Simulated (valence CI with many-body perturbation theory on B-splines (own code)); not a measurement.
**Rn LXXX: E2, E3, M1, M2 decay**

Level of theory: relativistic CI+MBPT: five valence electrons over a frozen Dirac-Fock core [He], radial functions for each j: 9 s, 9 p, 8 d, 6 f, 3 g, 1 h, with the one-electron correlation potential Σ1 (screened to all orders), the two-electron term Σ2, the three-electron term Σ3, Breit, model QED; selected single and double excitations, second order for the rest (own B-spline code, finite nucleus).

No measured spectrum was set against this ion. As an estimate, large intervals hold to a few tenths of a per cent, small ones and those within an open d or f shell to about a per cent. Among the levels kept, up to 1200 cm⁻¹ of a level comes from second order outside the variational space, and about a tenth of that is noise between levels of different J, which matters for small intervals.

Lines 1 to 50 of 66 in falling wavelength, among levels below 132790 × 10³ cm⁻¹, chosen from the decays that carry over 1 % of a level's rate. Wavelengths and rates use the calculated energies. Electric multipoles are in the length gauge, E1 and E2 with the static RPA response of the core. Weak lines are less certain than strong ones. Lines between different terms over intervals too small for the method are left out, as are lines whose strength nearly cancels. The highest levels of a list are the least certain.

Levels are named by their leading jj configuration (3d3/2^4 stands for four electrons in 3d with j = 3/2), which in mixed levels can hold well under half, so a name can repeat and another be missing. Letters in brackets count levels of one name in rising energy.

```
λ vac (nm)                               Upper                       Lower  Type   A (s⁻¹)  Branch %
    0.4376          (2s^2 2p1/2 2p3/2^2) J=3/2  (2s^2 2p1/2^2 2p3/2) J=3/2    M1  2.02e+11      99.7
    0.4362                (2s^2 2p3/2^3) J=3/2  (2s^2 2p1/2 2p3/2^2) J=1/2    M1  5.05e+10       7.8
    0.4358  (2s^2 2p1/2 2p3/2 3p3/2) J=5/2 [a]  (2s^2 2p1/2^2 3p3/2) J=3/2    M1  1.30e+11       1.1
    0.4342          (2s^2 2p1/2 2p3/2^2) J=5/2  (2s^2 2p1/2^2 2p3/2) J=3/2    M1  3.34e+10      93.2
    0.4342          (2s^2 2p1/2 2p3/2^2) J=5/2  (2s^2 2p1/2^2 2p3/2) J=3/2    E2  2.42e+09       6.7
    0.4342      (2s^2 2p1/2 2p3/2 3p1/2) J=1/2  (2s^2 2p1/2^2 3p1/2) J=1/2    M1  1.38e+11       3.0
    0.4333  (2s^2 2p1/2 2p3/2 3p1/2) J=3/2 [a]  (2s^2 2p1/2^2 3p1/2) J=1/2    M1  1.01e+11       1.9
    0.4259                (2s^2 2p3/2^3) J=3/2  (2s^2 2p1/2 2p3/2^2) J=5/2    M1  5.41e+10       8.4
    0.4240          (2s^2 2p1/2 2p3/2^2) J=1/2  (2s^2 2p1/2^2 2p3/2) J=3/2    M1  1.07e+11      98.2
    0.4240          (2s^2 2p1/2 2p3/2^2) J=1/2  (2s^2 2p1/2^2 2p3/2) J=3/2    E2  1.95e+09       1.8
    0.4227                (2s^2 2p3/2^3) J=3/2  (2s^2 2p1/2 2p3/2^2) J=3/2    M1  2.14e+11      33.2
    0.1039      (2s^2 2p1/2 2p3/2 3p1/2) J=1/2  (2s^2 2p1/2 2p3/2^2) J=1/2    M1  9.10e+10       2.0
    0.1039  (2s^2 2p1/2 2p3/2 3p1/2) J=3/2 [a]  (2s^2 2p1/2 2p3/2^2) J=1/2    E2  6.52e+11      12.0
    0.1038      (2s^2 2p1/2 2p3/2 3p1/2) J=5/2  (2s^2 2p1/2 2p3/2^2) J=1/2    E2  1.33e+12      19.6
    0.1033          (2s^2 2p1/2^2 3p1/2) J=1/2  (2s^2 2p1/2^2 2p3/2) J=3/2    E2  6.85e+12      94.6
    0.1033          (2s^2 2p1/2^2 3p1/2) J=1/2  (2s^2 2p1/2^2 2p3/2) J=3/2    M1  2.76e+11       3.8
    0.1033      (2s^2 2p1/2 2p3/2 3p1/2) J=1/2  (2s^2 2p1/2 2p3/2^2) J=5/2    E2  1.40e+12      30.8
    0.1033  (2s^2 2p1/2 2p3/2 3p1/2) J=3/2 [a]  (2s^2 2p1/2 2p3/2^2) J=5/2    M1  1.69e+11       3.1
    0.1033  (2s^2 2p1/2 2p3/2 3p1/2) J=3/2 [a]  (2s^2 2p1/2 2p3/2^2) J=5/2    E2  7.56e+10       1.4
    0.1033  (2s^2 2p1/2 2p3/2 3p1/2) J=3/2 [b]  (2s^2 2p1/2 2p3/2^2) J=1/2    E2  6.73e+11       6.7
    0.1032      (2s^2 2p1/2 2p3/2 3p1/2) J=5/2  (2s^2 2p1/2 2p3/2^2) J=5/2    E2  3.87e+12      56.9
    0.1032      (2s^2 2p1/2 2p3/2 3p1/2) J=5/2  (2s^2 2p1/2 2p3/2^2) J=5/2    M1  1.32e+11       1.9
    0.1031      (2s^2 2p1/2 2p3/2 3p1/2) J=1/2  (2s^2 2p1/2 2p3/2^2) J=3/2    E2  2.10e+12      46.3
    0.1031      (2s^2 2p1/2 2p3/2 3p1/2) J=1/2  (2s^2 2p1/2 2p3/2^2) J=3/2    M1  2.35e+11       5.2
    0.1031  (2s^2 2p1/2 2p3/2 3p1/2) J=3/2 [a]  (2s^2 2p1/2 2p3/2^2) J=3/2    E2  4.09e+12      75.4
    0.1030      (2s^2 2p1/2 2p3/2 3p1/2) J=5/2  (2s^2 2p1/2 2p3/2^2) J=3/2    E2  9.69e+11      14.2
    0.1027  (2s^2 2p1/2 2p3/2 3p1/2) J=3/2 [b]  (2s^2 2p1/2 2p3/2^2) J=5/2    E2  3.80e+12      38.1
    0.1025  (2s^2 2p1/2 2p3/2 3p1/2) J=3/2 [b]  (2s^2 2p1/2 2p3/2^2) J=3/2    E2  3.54e+11       3.5
    0.1025  (2s^2 2p1/2 2p3/2 3p1/2) J=3/2 [b]  (2s^2 2p1/2 2p3/2^2) J=3/2    M1  1.26e+11       1.3
   0.09675  (2s^2 2p1/2 2p3/2 3p3/2) J=3/2 [b]  (2s^2 2p1/2 2p3/2^2) J=1/2    E2  1.32e+12      12.9
   0.09672      (2s 2p1/2^2 2p3/2 3p3/2) J=7/2  (2s 2p1/2^2 2p3/2^2) J=5/2    E2  2.30e+12       2.0
   0.09669  (2s^2 2p1/2 2p3/2 3p3/2) J=5/2 [b]  (2s^2 2p1/2 2p3/2^2) J=1/2    E2  1.39e+12      10.9
   0.09664  (2s 2p1/2^2 2p3/2 3p3/2) J=1/2 [b]  (2s 2p1/2^2 2p3/2^2) J=3/2    E2  4.26e+12       4.3
   0.09655  (2s^2 2p1/2 2p3/2 3p3/2) J=5/2 [a]  (2s^2 2p1/2 2p3/2^2) J=5/2    E2  5.51e+11       4.8
   0.09652  (2s^2 2p1/2 2p3/2 3p3/2) J=1/2 [a]  (2s^2 2p1/2 2p3/2^2) J=5/2    E2  6.50e+11       4.8
   0.09648  (2s^2 2p1/2 2p3/2 3p3/2) J=3/2 [a]  (2s^2 2p1/2 2p3/2^2) J=5/2    E2  1.79e+12      13.4
   0.09647          (2s^2 2p1/2^2 3p3/2) J=3/2  (2s^2 2p1/2^2 2p3/2) J=3/2    E2  3.50e+12      32.2
   0.09644      (2s^2 2p1/2 2p3/2 3p3/2) J=7/2  (2s^2 2p1/2 2p3/2^2) J=5/2    E2  2.49e+12      19.0
   0.09639  (2s^2 2p1/2 2p3/2 3p3/2) J=5/2 [a]  (2s^2 2p1/2 2p3/2^2) J=3/2    E2  2.19e+12      19.0
   0.09635  (2s^2 2p1/2 2p3/2 3p3/2) J=1/2 [a]  (2s^2 2p1/2 2p3/2^2) J=3/2    E2  2.21e+12      16.5
   0.09631  (2s^2 2p1/2 2p3/2 3p3/2) J=3/2 [a]  (2s^2 2p1/2 2p3/2^2) J=3/2    E2  8.02e+11       6.0
   0.09627      (2s^2 2p1/2 2p3/2 3p3/2) J=7/2  (2s^2 2p1/2 2p3/2^2) J=3/2    E2  2.82e+11       2.1
   0.09624  (2s^2 2p1/2 2p3/2 3p3/2) J=3/2 [b]  (2s^2 2p1/2 2p3/2^2) J=5/2    E2  1.46e+11       1.4
   0.09595  (2s^2 2p1/2 2p3/2 3p3/2) J=1/2 [b]  (2s^2 2p1/2 2p3/2^2) J=5/2    E2  4.73e+12      25.8
   0.09578  (2s^2 2p1/2 2p3/2 3p3/2) J=1/2 [b]  (2s^2 2p1/2 2p3/2^2) J=3/2    E2  2.31e+12      12.6
   0.09565  (2s 2p1/2^2 2p3/2 3p3/2) J=1/2 [b]  (2s 2p1/2^2 2p3/2^2) J=5/2    E2  1.27e+12       1.3
   0.09441      (2s 2p1/2^2 2p3/2 3d5/2) J=9/2  (2s 2p1/2^2 2p3/2^2) J=5/2    M2  2.58e+11      50.1
   0.09441      (2s 2p1/2^2 2p3/2 3d5/2) J=9/2  (2s 2p1/2^2 2p3/2^2) J=5/2    E3  1.66e+10       3.2
   0.09406      (2s^2 2p1/2 2p3/2 3d5/2) J=9/2  (2s^2 2p1/2 2p3/2^2) J=5/2    M2  2.58e+11      47.4
   0.09406      (2s^2 2p1/2 2p3/2 3d5/2) J=9/2  (2s^2 2p1/2 2p3/2^2) J=5/2    E3  1.70e+10       3.1
```

The run behind this took 2.5 min on one thread of Arm Neoverse V2. The host was shared with other jobs, which can slow a run.
